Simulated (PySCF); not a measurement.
A series of related molecules.

All values: PBE0/pcSseg-1 (PySCF) at GFN2-xTB geometries, gas phase, one conformer each.

**Question.** Rank by the highest Hirshfeld charge on any atom, highest value first.
A. `CN[C@@](C)(CN)[SiH2]C`
B. `C/N=C\[C@@](C)(NC)[SiH2]C`
C. `C[SiH2][C@](NC)(C)C[SiH3]`

**Answer.** B (+0.339 e), C (+0.326 e), A (+0.311 e).

**Question.** Rank by dipole moment, lowest first.
A. `[CH3:1][NH:2][C@@:3]([CH3:4])([SiH2:5][CH3:6])[CH:7]([F:8])[F:9]` with C1–N2–C3–C4 62°, N2–C3–Si5–C6 61°, N2–C3–C7–F8 -157°
B. `[H]/[N:6]=[CH:5]/[C@:3]([NH:2][CH3:1])([CH3:4])[SiH2:7][CH3:8]` with C1–N2–C3–C4 47°, N2–C3–C5–N6 -15°, N2–C3–Si7–C8 -61°
C. `[CH3:1][CH2:2][C@@:3]([CH3:4])([NH:5][CH3:6])[SiH2:7][CH3:8]` with C1–C2–C3–C4 180°, C2–C3–N5–C6 -63°, C2–C3–Si7–C8 49°
D. `[CH2:1]=[C:2]([CH3:3])[C@@:4]([CH3:5])([NH:6][CH3:7])[SiH2:8][CH3:9]` with C1–C2–C4–C5 -145°, C2–C4–N6–C7 -69°, C2–C4–Si8–C9 180°
E. `[CH3:1][NH:2][C@@:3]([CH3:4])([CH2:5][SiH3:6])[SiH2:7][CH3:8]` with C1–N2–C3–C4 -48°, N2–C3–C5–Si6 -173°, N2–C3–Si7–C8 58°
F. `[CH3:1]/[N:2]=[CH:3]\[C@@:4]([CH3:5])([NH:6][CH3:7])[SiH2:8][CH3:9]` with N2–C3–C4–C5 40°, C3–C4–N6–C7 -67°, C3–C4–Si8–C9 -53°

**Answer.** D (0.67 D), C (1.05 D), E (1.26 D), B (1.71 D), A (2.08 D), F (2.35 D).

**Question.** Rank by the highest IAO charge on any atom, lowest value first.
A. `C=C(C)[C@@](C)(NC)[SiH2]C`
B. `FC(F)([C@]([SiH2]C)(NC)C)F`
C. `C=CC[C@@](C)(NC)[SiH2]C`

**Answer.** C (+0.745 e), A (+0.760 e), B (+0.791 e).

All values together:

```
                     SMILES                          change     formula  μ (D)  HOMO (eV)  LUMO (eV)  lowest IAO charge (e)  highest IAO charge (e)  lowest Hirshfeld charge (e)  highest Hirshfeld charge (e)
         CN[C@@H](C)[SiH2]C                          parent    C4H13NSi   1.08      -6.18       1.18             -0.713 (C)             +0.759 (Si)                   -0.215 (C)                   +0.334 (Si)
  C/N=C\[C@@](C)(NC)[SiH2]C       H on C replaced by CH=NMe   C6H16N2Si   2.35      -6.52      -0.12             -0.713 (C)             +0.762 (Si)                   -0.212 (C)                   +0.339 (Si)
      CC[C@@](C)(NC)[SiH2]C         H on C replaced by C2H5    C6H17NSi   1.05      -6.21       1.04             -0.713 (C)             +0.735 (Si)                   -0.211 (C)                   +0.331 (Si)
      C=C[C@](C)(NC)[SiH2]C        H on C replaced by vinyl    C6H15NSi   0.78      -6.29       0.16             -0.713 (C)             +0.765 (Si)                   -0.213 (C)                   +0.334 (Si)
 CN[C@@](C)(C[SiH3])[SiH2]C      H on C replaced by CH2SiH3   C5H17NSi2   1.26      -6.24       0.78             -0.711 (C)             +0.748 (Si)                   -0.215 (C)                   +0.326 (Si)
[H]/N=C/[C@@](C)(NC)[SiH2]C        H on C replaced by CH=NH   C5H14N2Si   1.71      -6.20      -0.19             -0.713 (C)             +0.766 (Si)                   -0.224 (N)                   +0.334 (Si)
  C=C(C)[C@@](C)(NC)[SiH2]C  H on C replaced by isopropenyl    C7H17NSi   0.67      -6.28       0.32             -0.713 (C)             +0.760 (Si)                   -0.214 (C)                   +0.332 (Si)
   CN[C@@](C)([SiH2]C)C(F)F         H on C replaced by CHF2  C5H13F2NSi   2.08      -6.68       0.88             -0.716 (C)             +0.763 (Si)                   -0.213 (C)                   +0.329 (Si)
    C=CC[C@@](C)(NC)[SiH2]C        H on C replaced by allyl    C7H17NSi   1.06      -6.26       0.28             -0.712 (C)             +0.745 (Si)                   -0.215 (C)                   +0.322 (Si)
CN[C@@](C)([SiH2]C)C(F)(F)F          H on C replaced by CF3  C5H12F3NSi   2.44      -6.69       0.85             -0.712 (C)              +0.791 (C)                   -0.216 (C)                   +0.326 (Si)
           CNC(C)(C)[SiH2]C          H on C replaced by CH3    C5H15NSi   0.95      -6.17       1.12             -0.712 (C)             +0.751 (Si)                   -0.214 (C)                   +0.331 (Si)
      CN[C@@](C)(CN)[SiH2]C       H on C replaced by CH2NH2   C5H16N2Si   1.96      -6.29       1.21             -0.710 (C)             +0.750 (Si)                   -0.215 (C)                   +0.311 (Si)
```

Conformers: `[CH3:1][NH:2][C@@H:3]([CH3:4])[SiH2:5][CH3:6]` with C1–N2–C3–C4 72°, N2–C3–Si5–C6 58°; `[CH3:1]/[N:2]=[CH:3]\[C@@:4]([CH3:5])([NH:6][CH3:7])[SiH2:8][CH3:9]` with N2–C3–C4–C5 40°, C3–C4–N6–C7 -67°, C3–C4–Si8–C9 -53°; `[CH3:1][CH2:2][C@@:3]([CH3:4])([NH:5][CH3:6])[SiH2:7][CH3:8]` with C1–C2–C3–C4 180°, C2–C3–N5–C6 -63°, C2–C3–Si7–C8 49°; `[CH2:1]=[CH:2][C@:3]([CH3:4])([NH:5][CH3:6])[SiH2:7][CH3:8]` with C1–C2–C3–C4 -20°, C2–C3–N5–C6 62°, C2–C3–Si7–C8 57°; `[CH3:1][NH:2][C@@:3]([CH3:4])([CH2:5][SiH3:6])[SiH2:7][CH3:8]` with C1–N2–C3–C4 -48°, N2–C3–C5–Si6 -173°, N2–C3–Si7–C8 58°; `[H]/[N:6]=[CH:5]/[C@:3]([NH:2][CH3:1])([CH3:4])[SiH2:7][CH3:8]` with C1–N2–C3–C4 47°, N2–C3–C5–N6 -15°, N2–C3–Si7–C8 -61°; `[CH2:1]=[C:2]([CH3:3])[C@@:4]([CH3:5])([NH:6][CH3:7])[SiH2:8][CH3:9]` with C1–C2–C4–C5 -145°, C2–C4–N6–C7 -69°, C2–C4–Si8–C9 180°; `[CH3:1][NH:2][C@@:3]([CH3:4])([SiH2:5][CH3:6])[CH:7]([F:8])[F:9]` with C1–N2–C3–C4 62°, N2–C3–Si5–C6 61°, N2–C3–C7–F8 -157°; `[CH2:1]=[CH:2][CH2:3][C@@:4]([CH3:5])([NH:6][CH3:7])[SiH2:8][CH3:9]` with C1–C2–C3–C4 125°, C2–C3–C4–C5 73°, C3–C4–N6–C7 -56°, C3–C4–Si8–C9 -56°; `[CH3:1][NH:2][C@@:3]([CH3:4])([SiH2:5][CH3:6])[C:7]([F:8])([F:9])[F:10]` with C1–N2–C3–C4 68°, N2–C3–Si5–C6 56°; `[CH3:1][NH:2][C:3]([CH3:4])([CH3:5])[SiH2:6][CH3:7]` with C1–N2–C3–C4 69°, N2–C3–Si6–C7 59°; `[CH3:1][NH:2][C@@:3]([CH3:4])([CH2:5][NH2:6])[SiH2:7][CH3:8]` with C1–N2–C3–C4 -48°, N2–C3–C5–N6 73°, C3–C5–N6–H -63° and 178°, N2–C3–Si7–C8 -163°.

**Question.** Give the shifts from the parent, `CN[C@@H](C)[SiH2]C`.

**Answer.** 
```
                     SMILES  change in μ (D)  change in HOMO (eV)  change in LUMO (eV)
  C/N=C\[C@@](C)(NC)[SiH2]C            +1.27                -0.34                -1.30
      CC[C@@](C)(NC)[SiH2]C            -0.03                -0.03                -0.14
      C=C[C@](C)(NC)[SiH2]C            -0.30                -0.11                -1.02
 CN[C@@](C)(C[SiH3])[SiH2]C            +0.18                -0.06                -0.40
[H]/N=C/[C@@](C)(NC)[SiH2]C            +0.63                -0.02                -1.37
  C=C(C)[C@@](C)(NC)[SiH2]C            -0.41                -0.10                -0.86
   CN[C@@](C)([SiH2]C)C(F)F            +1.00                -0.50                -0.30
    C=CC[C@@](C)(NC)[SiH2]C            -0.02                -0.08                -0.90
CN[C@@](C)([SiH2]C)C(F)(F)F            +1.36                -0.51                -0.33
           CNC(C)(C)[SiH2]C            -0.13                +0.01                -0.06
      CN[C@@](C)(CN)[SiH2]C            +0.88                -0.11                +0.03
```

Run times: 12 timed runs behind this (PBE0/pcSseg-1 NMR shielding; inputs of 19 to 26 atoms) needed 44 s to 2 min of wall time each (median 80 s), on one thread of Arm Neoverse N1 or Arm Neoverse V1. The hosts were shared, so the times are rough.
